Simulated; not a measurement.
Program: an electronic-structure code.

input.yaml

```yaml
crystal:
  periodic: [false, false, false]
  atoms:
    - { symbol: B, position_ang: [-0.007844, -0.233452, -0.039291] }
    - { symbol: H, position_ang: [-0.069608, -0.614618, 1.100937] }
    - { symbol: C, position_ang: [1.407726, -0.161911, -0.722274] }
    - { symbol: H, position_ang: [1.645449, -1.193182, -1.038923] }
    - { symbol: H, position_ang: [1.454016, 0.457102, -1.626198] }
    - { symbol: H, position_ang: [2.220369, 0.125308, -0.044399] }
    - { symbol: C, position_ang: [-1.355226, -0.065696, -0.834655] }
    - { symbol: H, position_ang: [-1.67158, -1.083539, -1.124093] }
    - { symbol: H, position_ang: [-2.18095, 0.32831, -0.229673] }
    - { symbol: H, position_ang: [-1.278763, 0.51374, -1.762611] }
    - { symbol: "N", position_ang: [0.043879, 2.520345, 1.127042] }
    - { symbol: H, position_ang: [0.948868, 2.317384, 0.709013] }
    - { symbol: H, position_ang: [-0.650774, 2.486897, 0.384406] }
    - { symbol: H, position_ang: [-0.166862, 1.765913, 1.776521] }
basis:
  gaussian: { orbitals: "6-31G*" }
hamiltonian:
  xc: b3lyp
neb:
  order_check: false
  images: 1
  f_tol: 0.03
  max_iterations: 8
  climbing: false
  final_atoms:
    - { symbol: B, position_ang: [0.05462433, 0.68530426, -0.60367895] }
    - { symbol: H, position_ang: [-0.17818703, 0.21082145, 3.5436758] }
    - { symbol: C, position_ang: [1.43172863, 0.01748442, -1.02936897] }
    - { symbol: H, position_ang: [1.44289452, -1.05090424, -0.77090608] }
    - { symbol: H, position_ang: [1.56797363, 0.0603594, -2.11916867] }
    - { symbol: H, position_ang: [2.31537652, 0.47691035, -0.56798343] }
    - { symbol: C, position_ang: [-1.32678415, 0.16099215, -1.18709163] }
    - { symbol: H, position_ang: [-1.47013557, -0.90387095, -0.95508841] }
    - { symbol: H, position_ang: [-2.20621099, 0.70122424, -0.81337444] }
    - { symbol: H, position_ang: [-1.3385426, 0.22991572, -2.2841528] }
    - { symbol: "N", position_ang: [0.0582769, 1.75628409, 0.30772012] }
    - { symbol: H, position_ang: [0.90311858, 2.14426237, 0.70604824] }
    - { symbol: H, position_ang: [-0.78201616, 2.23030379, 0.61129697] }
    - { symbol: H, position_ang: [5.86658337, 6.44351396, 8.83787424] }
  initial_path: idpp
```

Launched with:

```bash
$ dft run input.yaml --threads 2 --pin off --max-ram 3072MiB --backend cpu --events-out ev --progress --plain --runs-dir out
```

Task: Is this a sound run?

Result: One atom of the last end point was typed 6 Å (or 6 cell lengths) along each axis away from where it belongs. The program accepted the input, but its numbers aren't properties of this system. The run ended unconverged.

```
NEB end point (image 0): max|allowed force component| = 1.152e-2 eV/Å (the criterion of neb.relax_end_points is 1.000e-2)
WARN: NEB end point (image 2): max|allowed force component| = 8.039e-2 eV/Å (the criterion of neb.relax_end_points is 1.000e-2). That is over neb.f_tol: it is no minimum, so the barrier can be far off. Relax it first
NEB iter   1: max|band force component| = 4.972e0 eV/Å  barrier→ = 10.0592 eV  barrier← = 3.5077 eV  Δτ_max = 0.2000 Å  (157 SCF iters)
NEB iter   2: max|band force component| = 3.703e0 eV/Å  barrier→ = 8.0812 eV  barrier← = 1.5297 eV  Δτ_max = 0.2000 Å  (33 SCF iters)
NEB iter   3: max|band force component| = 2.031e0 eV/Å  barrier→ = 6.7514 eV  barrier← = 0.2000 eV  Δτ_max = 0.2000 Å  (32 SCF iters)
NEB iter   4: max|band force component| = 8.091e0 eV/Å  barrier→ = 7.0395 eV  barrier← = 0.4881 eV  Δτ_max = 0.0997 Å  (32 SCF iters)
NEB iter   5: max|band force component| = 8.812e-1 eV/Å  barrier→ = 6.5514 eV  barrier← = 0.0000 eV  Δτ_max = 0.1715 Å  (33 SCF iters)
NEB iter   6: max|band force component| = 5.783e-1 eV/Å  barrier→ = 6.5514 eV  barrier← = 0.0000 eV  Δτ_max = 0.2000 Å  (31 SCF iters)
NEB iter   7: max|band force component| = 3.730e-1 eV/Å  barrier→ = 6.5514 eV  barrier← = 0.0000 eV  Δτ_max = 0.2000 Å  (31 SCF iters)
NEB iter   8: max|band force component| = 2.098e0 eV/Å  barrier→ = 6.5514 eV  barrier← = 0.0000 eV  Δτ_max = 0.1000 Å  (32 SCF iters)
Error: NEB band did not converge after 8 iterations: max|band force component| = 2.10e0 eV/Å (threshold 3.0e-2); raise `neb.max_iterations` in a new run, which can start from the last band evaluated (`neb.initial_path`, with `crystal.atoms` and `neb.final_atoms` set to its first and last images), …
```

The B3LYP/6-31G* path search behind this (14 atoms in its input) lasted 17 s of wall time on 2 threads of Arm Neoverse V2, with a peak memory of 0.16 GiB. The host was shared, and the program was a development build.
